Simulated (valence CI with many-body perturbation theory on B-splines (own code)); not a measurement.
# Th59+: calculated level list

Calculated by relativistic CI+MBPT: three valence electrons over a frozen Dirac-Fock core [Ar] 3d10, radial functions for each j: 11 s, 11 p, 10 d, 8 f, 5 g, 2 h, with the one-electron correlation potential Σ1, the two-electron term Σ2, the three-electron term Σ3, Breit, model QED; selected CI, second order for the rest, scaled by the run's own slope (own B-spline code, finite nucleus).

The last digits are not significant, and no measured levels were compared; by estimate large intervals hold to a few tenths of a per cent, small ones and those within an open d or f shell to about a per cent.

Levels 1 to 45 of 171, with energies above the lowest level, (4s^2 4p1/2) J=1/2. "Leading %" is the weight of the configuration and term that name the level; weights of strongly mixed levels are sums over their largest components and can fall short, so below about 35 % the name and the second component can differ from the true leading terms, or belong to a minority configuration. In the jj column 3d3/2^4 stands for four electrons in 3d with j = 3/2.

```tsv
No.	Configuration	Term	J	E (Ry)	Leading %	g	Second component	Leading jj
1	4s2.4p	2P°	1/2	0.000	100	0.654		4s^2 4p1/2 (100 %)
2	4s.4p2	4P	1/2	10.386	51	2.087	31 % 4s.4p2 2S	4s 4p1/2^2 (99 %)
3	4s2.4p	2P°	3/2	20.614	99	1.326		4s^2 4p3/2 (99 %)
4	4s.4p2	4P	3/2	29.620	89	1.634	9 % 4s.4p2 2D	4s 4p1/2 4p3/2 (100 %)
5	4s.4p2	2D	5/2	30.472	63	1.338	37 % 4s.4p2 4P	4s 4p1/2 4p3/2 (99 %)
6	4s.4p2	2D	3/2	31.611	58	1.002	35 % 4s.4p2 2P	4s 4p1/2 4p3/2 (95 %)
7	4s.4p2	2P	1/2	31.790	69	1.279	30 % 4s.4p2 4P	4s 4p1/2 4p3/2 (99 %)
8	4s2.4d	2D	3/2	36.828	95	0.804		4s^2 4d3/2 (95 %)
9	4s2.4d	2D	5/2	40.916	98	1.198		4s^2 4d5/2 (98 %)
10	4p3	2P°	3/2	41.936	46	1.315	26 % 4p3 2D°	4p1/2^2 4p3/2 (94 %)
11	4s.4p.4d	4F°	3/2	45.029	77	0.508	18 % 4s.4p.4d 2D°	4s 4p1/2 4d3/2 (99 %)
12	4s.4p.4d	4F°	5/2	45.825	42	1.023	32 % 4s.4p.4d 2F°	4s 4p1/2 4d3/2 (98 %)
13	4s.4p.4d	4D°	1/2	47.087	56	0.413	38 % 4s.4p.4d 2P°	4s 4p1/2 4d3/2 (99 %)
14	4s.4p.4d	4D°	3/2	47.301	32	1.262	25 % 4s.4p.4d 2P°	4s 4p1/2 4d3/2 (95 %)
15	4s.4p.4d	4P°	5/2	50.070	39	1.361	31 % 4s.4p.4d 4D°	4s 4p1/2 4d5/2 (99 %)
16	4s.4p.4d	4F°	7/2	50.695	40	1.237	36 % 4s.4p.4d 2F°	4s 4p1/2 4d5/2 (98 %)
17	4s.4p2	4P	5/2	50.747	62	1.440	37 % 4s.4p2 2D	4s 4p3/2^2 (99 %)
18	4s.4p.4d	2F°	5/2	51.275	52	1.033	21 % 4s.4p.4d 2D°	4s 4p1/2 4d5/2 (98 %)
19	4s.4p.4d	2P°	3/2	51.439	38	1.110	34 % 4s.4p.4d 2D°	4s 4p1/2 4d5/2 (94 %)
20	4s.4p2	2S	1/2	52.372	68	1.942	19 % 4s.4p2 4P	4s 4p3/2^2 (99 %)
21	4s.4p2	2P	3/2	52.684	60	1.195	31 % 4s.4p2 2D	4s 4p3/2^2 (99 %)
22	4p2.4d	2D	3/2	57.014	42	0.780	34 % 4p2.4d 4F	4p1/2^2 4d3/2 (99 %)
23	4s2.4f	2F°	5/2	57.517	98	0.851		4s^2 4f5/2 (98 %)
24	4s2.4f	2F°	7/2	58.856	98	1.138		4s^2 4f7/2 (98 %)
25	4p2.4d	2D	5/2	61.893	34	1.190	19 % 4p2.4d 4D	4p1/2^2 4d5/2 (97 %)
26	4p3	4S°	3/2	62.180	53	1.441	44 % 4p3 2D°	4p1/2 4p3/2^2 (97 %)
27	4p3	2D°	5/2	62.302	92	1.180		4p1/2 4p3/2^2 (92 %)
28	4p3	2P°	1/2	63.063	94	0.657	5 % 4s.4p.4d 2P°	4p1/2 4p3/2^2 (94 %)
29	4s.4p.4d	4D°	3/2	66.467	44	1.291	36 % 4s.4p.4d 4P°	4s 4p3/2 4d3/2 (99 %)
30	4s.4p.4d	4P°	1/2	66.481	84	2.250	14 % 4s.4p.4d 4D°	4s 4p3/2 4d3/2 (99 %)
31	4s.4p.4d	4D°	5/2	66.502	46	1.237	23 % 4s.4p.4d 4F°	4s 4p3/2 4d3/2 (95 %)
32	4s.4p.4f	4G	5/2	66.622	65	0.711	13 % 4s.4p.4f 4F	4s 4p1/2 4f5/2 (99 %)
33	4s.4p.4d	4F°	7/2	66.888	42	1.231	37 % 4s.4p.4d 2F°	4s 4p3/2 4d3/2 (94 %)
34	4s.4p.4f	4G	7/2	67.258	41	0.999	26 % 4s.4p.4f 2G	4s 4p1/2 4f5/2 (96 %)
35	4s.4p.4f	2D	5/2	67.697	27	1.057	23 % 4s.4p.4f 2F	4s 4p1/2 4f5/2 (97 %)
36	4s.4p.4f	4F	3/2	67.755	50	0.642	38 % 4s.4p.4f 2D	4s 4p1/2 4f5/2 (98 %)
37	4s.4p.4d	2D°	3/2	68.026	62	0.979	20 % 4s.4p.4d 4P°	4s 4p3/2 4d3/2 (92 %)
38	4s.4p.4f	4D	7/2	68.087	38	1.218	26 % 4s.4p.4f 4F	4s 4p1/2 4f7/2 (98 %)
39	4s.4p.4d	2F°	5/2	68.625	65	0.951	16 % 4s.4p.4d 2D°	4s 4p3/2 4d3/2 (96 %)
40	4s.4p.4d	2P°	1/2	68.655	70	0.583	23 % 4s.4p.4d 4D°	4s 4p3/2 4d3/2 (95 %)
41	4s.4p.4f	2G	9/2	68.761	38	1.185	33 % 4s.4p.4f 4G	4s 4p1/2 4f7/2 (99 %)
42	4s.4p.4f	2G	7/2	68.995	44	1.060	25 % 4s.4p.4f 2F	4s 4p1/2 4f7/2 (98 %)
43	4s.4p.4f	2D	5/2	69.129	41	1.059	32 % 4s.4p.4f 2F	4s 4p1/2 4f7/2 (94 %)
44	4s.4p.4d	4F°	9/2	69.672	100	1.326		4s 4p3/2 4d5/2 (100 %)
45	4s.4p.4d	2D°	5/2	70.776	45	1.352	39 % 4s.4p.4d 4P°	4s 4p3/2 4d5/2 (99 %)
```

The ionisation energy to 4s2 1S_0 of the next ion comes out as 4026.7 eV (NIST: 4025 ± 7 eV (theoretical)). All 171 levels together are meant to be complete up to 108.762 Ry.

Cost: the run behind this took 1.9 min of wall time on one thread of AMD EPYC 7R43 (Zen 3). The host was shared with other jobs, which can slow a run.
